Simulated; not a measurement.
Question: All-electron atom: Cm XXXIX in [Kr] 4d10 4f12. Method: scalar-relativistic Kohn-Sham, MS2 meta-GGA, spin-polarised, spherical densities, finite nucleus; open shells are filled with parallel spins first (spin-orbit coupling, left out, can overturn this in heavy ions); meta-GGA in the generalised Kohn-Sham scheme; Fermi nuclear charge, rms radius 5.8153 fm; computed with a radial shooting solver on a logarithmic mesh with Libxc functionals. Some entries of the table are withheld. Estimate them.

| orbital | occ. | eigenvalue (hartree) | <r> (bohr) | r(max) (bohr) |
|---|---|---|---|---|
| 1s down | 1 | -4782.123 | 0.01280 | 0.007505 |
| 1s up | 1 | -4782.123 | 0.01280 | 0.007505 |
| 2s up | 1 | -949.2484 | 0.05367 | 0.04515 |
| 2s down | 1 | -949.2438 | 0.05367 | 0.04515 |
| 2p up | 3 | -785.4175 | 0.05062 | 0.03908 |
| 2p down | 3 | -785.4127 | 0.05062 | 0.03908 |
| 3s up | 1 | -278.6193 | 0.1383 | 0.1280 |
| 3s down | 1 | -278.5480 | 0.1383 | 0.1280 |
| 3p up | 3 | -233.4413 | 0.1434 | 0.1318 |
| 3p down | 3 | -233.3512 | 0.1434 | 0.1317 |
| 3d up | 5 | -196.9113 | 0.1307 | 0.1080 |
| 3d down | 5 | -196.8314 | 0.1306 | 0.1079 |
| 4s up | 1 | (1) | 0.2939 | 0.2824 |
| 4s down | 1 | (2) | 0.2940 | 0.2825 |
| 4p up | 3 | -91.00248 | 0.3155 | 0.3024 |
| 4p down | 3 | -90.85089 | 0.3157 | 0.3025 |
| 4d up | 5 | -76.81393 | 0.3222 | 0.3030 |
| 4d down | 5 | -76.65940 | 0.3224 | 0.3031 |
| 4f up | 7 | (3) | 0.3064 | 0.2568 |
| 4f down | 5 | (4) | 0.3067 | 0.2569 |

Answer: 
(1) 4s up eigenvalue (hartree): -106.1292
(2) 4s down eigenvalue (hartree): -105.9655
(3) 4f up eigenvalue (hartree): -62.51539
(4) 4f down eigenvalue (hartree): -62.33845

Timing: the run behind this took 0.16 s of wall time on one thread (processor not recorded).
